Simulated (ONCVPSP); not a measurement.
How hard is this polonium ONCV potential?

* Element: Po (Z = 84)
* Generator: ONCVPSP 4.0.1
* Type: optimised norm-conserving Vanderbilt (ONCV)
* Functional: PBEsol
* Relativity: scalar-relativistic
* Frozen core: [Xe] 4f14 5d10
* Valence charge: 6
* Reference configuration: 6s2 6p4
* Partial waves: 6s: rc 1.95 bohr, ncon 3, nbas 8, qcut 3.6 1/bohr, 2 projectors, debl 3 Ha; 6p: rc 2.50 bohr, ncon 3, nbas 7, qcut 4 1/bohr, 2 projectors, debl 2.4 Ha; d scattering state at 0.21 Ha: rc 2.45 bohr, ncon 4, nbas 7, qcut 3.5 1/bohr, 2 projectors, debl 0.9 Ha
* Local potential: polynomial inside 1.60 bohr (lpopt 5, dvloc0 2 Ha)
* Core correction: Teter function, fcfact 2.25, rcfact 1.6

Q: For each optimised wave give the share of its norm inside rc, the residual kinetic energy above qcut (Ha) and the cutoffs (Ha) for errors of 10, 1, 0.1 and 0.01 mHa per electron.

A:

| wave | norm inside rc | residual KE | 10 mHa | 1 mHa | 0.1 mHa | 0.01 mHa |
| --- | --- | --- | --- | --- | --- | --- |
| 6s | 0.483 | 1.8e-03 | 5.0 | 8.8 | 47.9 | 87.5 |
| s projector 2 | 0.103 | 2.1e-02 | 7.3 | 16.7 | 54.1 | 65.3 |
| 6p | 0.439 | 3.7e-05 | 1.9 | 5.5 | 7.2 | 20.6 |
| p projector 2 | 0.162 | 6.7e-04 | 6.3 | 7.7 | 19.3 | 34.5 |
| d projector 1 | 0.124 | 3.8e-03 | 1.8 | 21.4 | 28.4 | 38.7 |
| d projector 2 | 0.237 | 5.3e-02 | 11.9 | 35.6 | 41.8 | 60.3 |

The occupied waves need 8.8 Ha and 48 Ha for 1 and 0.1 mHa. The cutoffs count occupied waves only; projector 2 of the d channel, the hardest unoccupied one, needs 36 Ha at the loose tolerance. Note: ghosts flagged at negative energy: d at -20.6 eV; GHOST(+) flagged for s at 34.4 eV, p at 94.4 eV. A true bound ghost makes a file unfit for plane-wave use. Its largest configuration-test error is -493 meV.

Time and hardware: the ONCVPSP run behind this took 5.4 s on one thread (processor not recorded).
